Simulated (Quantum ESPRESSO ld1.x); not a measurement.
Species: Rn IV. Configuration: [Hg] 6p3. All-electron calculation, scalar-relativistic Kohn-Sham, LDA (Slater exchange, Perdew-Wang correlation), spin-polarised, spherical densities, point nucleus; open shells are filled with parallel spins first. Program: ld1.x of Quantum ESPRESSO 7.5.

Radial electron density D(r) = 4 pi r^2 rho(r):

| r (bohr) | D(r) (e/bohr) | spin D(r) |
|---|---|---|
| 0.0005836 | 7.313 | -0.0000367 |
| 0.0006794 | 9.110 | -0.0000451 |
| 0.0007846 | 11.19 | -0.0000546 |
| 0.0009134 | 13.86 | -0.0000661 |
| 0.001055 | 16.92 | -0.0000785 |
| 0.001228 | 20.79 | -0.0000927 |
| 0.00143 | 25.43 | -0.000107 |
| 0.001651 | 30.60 | -0.000120 |
| 0.001922 | 36.97 | -0.000129 |
| 0.00222 | 43.90 | -0.000129 |
| 0.002584 | 52.17 | -0.000113 |
| 0.003008 | 61.36 | -0.0000657 |
| 0.003474 | 70.77 | 0.0000262 |
| 0.004045 | 81.16 | 0.000204 |
| 0.004671 | 91.05 | 0.000492 |
| 0.005438 | 101.0 | 0.000991 |
| 0.006331 | 109.8 | 0.00179 |
| 0.007311 | 116.3 | 0.00295 |
| 0.008511 | 120.5 | 0.00479 |
| 0.00983 | 121.8 | 0.00732 |
| 0.01144 | 120.1 | 0.0111 |
| 0.01332 | 116.1 | 0.0162 |
| 0.01539 | 111.5 | 0.0225 |
| 0.01791 | 108.0 | 0.0305 |
| 0.02068 | 108.1 | 0.0389 |
| 0.02408 | 113.9 | 0.0474 |
| 0.02803 | 125.7 | 0.0537 |
| 0.03238 | 140.5 | 0.0550 |
| 0.03769 | 155.7 | 0.0490 |
| 0.04353 | 164.5 | 0.0357 |
| 0.05067 | 163.8 | 0.0159 |
| 0.05899 | 153.2 | -0.00192 |
| 0.06813 | 139.6 | -0.00662 |
| 0.07931 | 130.6 | 0.0104 |
| 0.09233 | 133.7 | 0.0483 |
| 0.1066 | 145.6 | 0.0858 |
| 0.1241 | 156.2 | 0.0981 |
| 0.1434 | 152.4 | 0.0686 |
| 0.1669 | 131.3 | 0.0156 |
| 0.1943 | 105.2 | -0.00160 |
| 0.2244 | 92.05 | 0.0538 |
| 0.2612 | 96.20 | 0.153 |
| 0.3017 | 106.3 | 0.191 |
| 0.3512 | 106.3 | 0.116 |
| 0.4089 | 88.81 | 0.00728 |
| 0.4722 | 64.79 | 0.0283 |
| 0.5497 | 44.55 | 0.233 |
| 0.6349 | 35.05 | 0.441 |
| 0.7391 | 31.28 | 0.435 |
| 0.8604 | 27.69 | 0.172 |
| 0.9937 | 22.27 | -0.0476 |
| 1.157 | 15.82 | 0.102 |
| 1.336 | 10.85 | 0.676 |
| 1.555 | 7.385 | 1.45 |
| 1.811 | 5.180 | 1.95 |
| 2.091 | 3.607 | 1.94 |
| 2.434 | 2.214 | 1.48 |
| 2.811 | 1.188 | 0.906 |
| 3.273 | 0.4957 | 0.414 |
| 3.81 | 0.1590 | 0.141 |
| 4.4 | 0.04093 | 0.0379 |
| 5.123 | 0.006978 | 0.00666 |
| 5.916 | 0.0009084 | 0.000884 |

D(r) has 4 maxima, at r = 0.00975, 0.0464, 0.129, 0.327 bohr, and minima at 0.0192, 0.0826, 0.232 bohr, inside which lie 1.87, 10.93, 30.03 electrons.

The calculation behind this needed 0.91 s of wall time on one thread (processor not recorded).
